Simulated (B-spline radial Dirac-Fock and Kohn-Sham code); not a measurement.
**Form factor and incoherent scattering function of Au⁴⁷⁺**

System: the Au⁴⁷⁺ ion, [Ar] 3d10 4s2 4p2.

These are calculated numbers from a radial finite-basis atomic code; the model is configuration-average Dirac-Fock orbitals. f₀ is the Fourier transform of the spherical electron density, S the Waller-Hartree incoherent function, and s = sin θ/λ. The electron scattering factor follows from the Mott-Bethe formula f_e = 0.023934 Å⁻¹·(Z − f₀)/s².

```csv
s (Å⁻¹),f₀,S,f_e (Å)
0,32.000,0.000,–
0.04,31.985,0.016,703.282
0.05,31.977,0.025,450.180
0.06,31.967,0.036,312.693
0.08,31.941,0.064,175.986
0.09,31.925,0.080,139.097
0.11,31.888,0.120,93.187
0.13,31.844,0.167,66.782
0.16,31.765,0.252,44.161
0.19,31.670,0.353,31.380
0.23,31.518,0.512,21.483
0.28,31.291,0.749,14.565
0.33,31.023,1.024,10.544
0.4,30.585,1.465,7.242
0.48,30.001,2.036,5.090
0.58,29.163,2.823,3.546
0.7,28.030,3.834,2.490
0.84,26.586,5.043,1.778
1.01,24.741,6.482,1.273
1.22,22.455,8.156,0.909
1.47,19.880,9.983,0.655
1.76,17.214,11.911,0.477
2.12,14.405,14.061,0.344
```

f₀ starts at the number of electrons, 32, and has fallen to half at s ≈ 1.92 Å⁻¹. The sum of ⟨r²⟩ over the electrons is 1.255 bohr². For an ion f_e diverges as s goes to zero, because of the net charge.
